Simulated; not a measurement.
Species: Re3+. Configuration: [Kr] 4d10 4f14 5s1.5 5p6 5d4 5f0.5 (fractional occupations, a model configuration). Method: Dirac Kohn-Sham, LDA (Slater exchange, Perdew-Wang correlation), spin-unpolarised, spherical densities, finite nucleus; open shells are shared between the two j in proportion to 2j + 1; Fermi nuclear charge, rms radius 5.3698 fm; computed with a radial shooting solver on a logarithmic mesh with Libxc functionals.

Unscreened Slater integrals over Kohn-Sham orbitals (hartree). Large and small components are both included.

F0(5f7/2,5f7/2): 0.22481
F2(5f7/2,5f7/2): 0.11784
F4(5f7/2,5f7/2): 0.076878
F6(5f7/2,5f7/2): 0.056247
F0(5f7/2,5f5/2): 0.22528
F2(5f7/2,5f5/2): 0.11799
F4(5f7/2,5f5/2): 0.076949
G2(5f7/2,5f5/2): 0.11798
G4(5f7/2,5f5/2): 0.076943
G6(5f7/2,5f5/2): 0.056285
F0(5f7/2,5d5/2): 0.28398
F2(5f7/2,5d5/2): 0.085856
F4(5f7/2,5d5/2): 0.044039
G1(5f7/2,5d5/2): 0.068150
G3(5f7/2,5d5/2): 0.040848
G5(5f7/2,5d5/2): 0.028565
F0(5f7/2,5d3/2): 0.28460
F2(5f7/2,5d3/2): 0.083350
G3(5f7/2,5d3/2): 0.038385
G5(5f7/2,5d3/2): 0.026859
F0(5f5/2,5f5/2): 0.22575
F2(5f5/2,5f5/2): 0.11815
F4(5f5/2,5f5/2): 0.077025
F0(5f5/2,5d5/2): 0.28526
F2(5f5/2,5d5/2): 0.086898
F4(5f5/2,5d5/2): 0.044766
G1(5f5/2,5d5/2): 0.069818
G3(5f5/2,5d5/2): 0.041793
G5(5f5/2,5d5/2): 0.029207
F0(5f5/2,5d3/2): 0.28589
F2(5f5/2,5d3/2): 0.084388
G1(5f5/2,5d3/2): 0.065636
G3(5f5/2,5d3/2): 0.039325
F0(5d5/2,5d5/2): 0.54857
F2(5d5/2,5d5/2): 0.28798
F4(5d5/2,5d5/2): 0.19137
F0(5d5/2,5d3/2): 0.55563
F2(5d5/2,5d3/2): 0.29143
G2(5d5/2,5d3/2): 0.29114
G4(5d5/2,5d3/2): 0.19349
F0(5d3/2,5d3/2): 0.56304
F2(5d3/2,5d3/2): 0.29540

The run behind this took 0.25 s on one thread (processor not recorded).
